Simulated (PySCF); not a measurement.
Does the answer move with the share of exact exchange?

Species: C5H8Si.
Atom-mapped SMILES: `[CH3:1][SiH:2]1[CH:3]=[CH:4][CH:5]=[CH:6]1` (hydrogens: H7, H8, H9 on C1; H10 on Si2; H11 on C3; H12 on C4; H13 on C5; H14 on C6)

PySCF, pcSseg-1 basis, density fitting, gas phase, PBE0-D3(BJ)/def2-SVP geometry. One functional is left out:

```json
{"functional": "B97-D", "exact exchange (%)": "0", "HOMO energy (eV)": "-5.58", "LUMO energy (eV)": "-2.23", "dipole moment (D)": "0.613"}
{"functional": "BLYP", "exact exchange (%)": "0", "HOMO energy (eV)": "-5.47", "LUMO energy (eV)": "-2.16", "dipole moment (D)": "0.610"}
{"functional": "BP86", "exact exchange (%)": "0", "HOMO energy (eV)": "-5.77", "LUMO energy (eV)": "-2.44", "dipole moment (D)": "0.632"}
{"functional": "LDA", "exact exchange (%)": "0", "HOMO energy (eV)": "-5.86", "LUMO energy (eV)": "-2.55", "dipole moment (D)": "0.651"}
{"functional": "OPBE", "exact exchange (%)": "0", "HOMO energy (eV)": "-5.66", "LUMO energy (eV)": "-2.27", "dipole moment (D)": "0.630"}
{"functional": "PBE", "exact exchange (%)": "0", "HOMO energy (eV)": "-5.68", "LUMO energy (eV)": "-2.35", "dipole moment (D)": "0.631"}
{"functional": "B3LYP", "exact exchange (%)": "20", "HOMO energy (eV)": "-6.44", "LUMO energy (eV)": "-1.62", "dipole moment (D)": "0.584"}
{"functional": "B97-2", "exact exchange (%)": "21", "HOMO energy (eV)": "-6.44", "LUMO energy (eV)": "-1.49", "dipole moment (D)": "0.592"}
{"functional": "PBE0", "exact exchange (%)": "25", "HOMO energy (eV)": "-6.69", "LUMO energy (eV)": "-1.46", "dipole moment (D)": "0.596"}
{"functional": "BHandHLYP", "exact exchange (%)": "50", "HOMO energy (eV)": "-7.49", "LUMO energy (eV)": "-0.39", "dipole moment (D)": "0.554"}
```

Predict the row of mPW1PW91 (25 % exact exchange) by straight lines through the other rows, and check it.

```
         property   line  computed  computed − line  PBE0 (25 %), for comparison
 HOMO energy (eV)  -6.61     -6.71            -0.10                        -6.69
 LUMO energy (eV)  -1.38     -1.47            -0.09                        -1.46
dipole moment (D)  0.589     0.589            0.000                        0.596
```

Run times: 11 timed runs behind this (inputs of 14 atoms) took 14 to 22 s of wall time each (median 20 s), on one thread of Arm Neoverse V1. For example: mPW1PW91/pcSseg-1 NMR shielding, 14 s; BHandHLYP/pcSseg-1 NMR shielding, 14 s; LDA/pcSseg-1 NMR shielding, 18 s; PBE/pcSseg-1 NMR shielding, 20 s; BP86/pcSseg-1 NMR shielding, 20 s; B97-D/pcSseg-1 NMR shielding, 22 s. Each time covers all that its run computed. The hosts were shared with other jobs, which can slow a run.
